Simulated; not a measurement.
Results of a calculation; reference values are marked as such.
Coulomb parameter of the 5f shell of the actinium ion Ac+ in the model configuration [Rn] 5f1 7s1, as a second difference U = [E(n + 0.5) + E(n - 0.5) - 2 E(n)] / (0.5)^2 with all orbitals relaxed. "Bare": the charge of the atom changes with n. "Screened": the 7s shell takes up the change at fixed total charge, which measures U(5f,5f) + U(7s,7s) - 2 U(5f,7s). Level of theory: scalar-relativistic Kohn-Sham, PBE, spin-unpolarised, spherical densities, finite nucleus; Fermi nuclear charge, rms radius 5.6697 fm (a radial shooting solver on a logarithmic mesh with Libxc functionals).

case              configuration  E - E(n) (eV)
start              [Rn] 5f1 7s1          0.000
bare +0.5        [Rn] 5f1.5 7s1         -1.111
bare -0.5        [Rn] 5f0.5 7s1          2.973
screened +0.5  [Rn] 5f1.5 7s0.5          2.333
screened -0.5  [Rn] 5f0.5 7s1.5         -2.005

U(bare) = 7.446 eV, U(screened by 7s) = 1.312 eV, against the Slater integral F0(5f,5f) = 11.450 eV with frozen orbitals.

Run times: 5 timed runs behind this needed 0.22 to 0.42 s of wall time each (median 0.25 s), on one thread of Arm Neoverse N1. The hosts were shared with other jobs.
